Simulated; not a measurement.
Compare A (`[CH3][Ga]([SiH3])[SH]`) with its isomer B (`[CH3][GaH][SiH2]S`).

Isolated molecules relaxed with PBE0-D4/def2-TZVP; ΔE leaves out vibrations. CCSD(T)/CBS adds triple-zeta CCSD(T) − MP2 to the extrapolated MP2 energy (def2 sets, frozen cores). DFT in def2-TZVPP. B3LYP here is the variant with VWN-RPA as its local correlation; programs differ in this. For Ga outer-core shells are correlated without core-valence functions, which leaves a few kJ/mol of doubt a bond. Scalar relativity is left out up to krypton. Each species was taken in one conformer, which may not be the lowest. Close contacts that the SMILES don't draw, and that count in the energies: S···Ga 2.84 Å in `[CH3][GaH][SiH2]S`.

A:

```xyz
11

C     1.856   -0.288   -0.252
Ga   -0.104   -0.163   -0.359
Si   -1.606    0.792    1.263
S    -1.105   -1.002   -2.146
H     2.129   -1.073    0.459
H     2.284    0.648    0.111
H     2.297   -0.531   -1.220
H    -3.027    0.693    0.835
H    -1.285    2.230    1.485
H    -1.464    0.097    2.574
H     0.025   -1.404   -2.751
```

B:

```xyz
11

C    -1.095   -1.512   -0.875
Ga   -0.806    0.306   -0.180
Si    1.385    1.189   -0.102
S     1.159    0.201    1.873
H    -1.728   -2.088   -0.199
H    -0.153   -2.041   -1.019
H    -1.603   -1.451   -1.842
H    -1.910    1.165    0.535
H     1.808    2.599    0.115
H     2.515    0.437   -0.710
H     0.428    1.195    2.405
```

(1) Which isomer does CCSD(T)/CBS put lower? Give the gap. (Best estimate.)

(2) Give E(B) − E(A) in kcal/mol with CCSD(T)/def2-TZVPP, MP2/def2-TZVPP, ωB97M-V, B2PLYP, B3LYP, r2SCAN-D4, CCSD/def2-TZVPP. (Best estimate.)

Largest T1 diagnostic: 0.013.

## Answers

(1) Computed: A, by 14.5 kcal/mol.

(2) The calculation gave: CCSD(T)/def2-TZVPP 14.9, MP2/def2-TZVPP 14.5, ωB97M-V 13.5, B2PLYP 15.5, B3LYP 15.9, r2SCAN-D4 13.2, CCSD/def2-TZVPP 15.7. None reverses the order clearly.

The D4 term adds −1.1 kcal/mol with B3LYP and −0.5 kcal/mol with PBE0; it sums over pairs of atoms, weighted by their polarisabilities, and B3LYP, whose exchange is more repulsive, gets the larger term. In def2-TZVPP, CCSD(T) changes the Hartree–Fock value by −4.2 kcal/mol (the triples alone add −0.7 kcal/mol) and MP2 changes it by −4.6 kcal/mol.

Wall-clock times of runs on species here (11 atoms): PBE0-D4/def2-TZVPP single point (2 runs), 3.3 s each; r2SCAN-D4/def2-TZVPP single point (2 runs), 4.7 to 4.8 s each; wB97M-V/def2-TZVPP single point (2 runs), 12 s each; PBE0-D4/def2-TZVP relaxation (2 runs), 46 to 48 s each; CCSD(T)/def2-TZVPP single point (2 runs), 2.3 min each. They ran on 4 threads of Arm Neoverse V2. The hosts were shared, and the program was a development build.
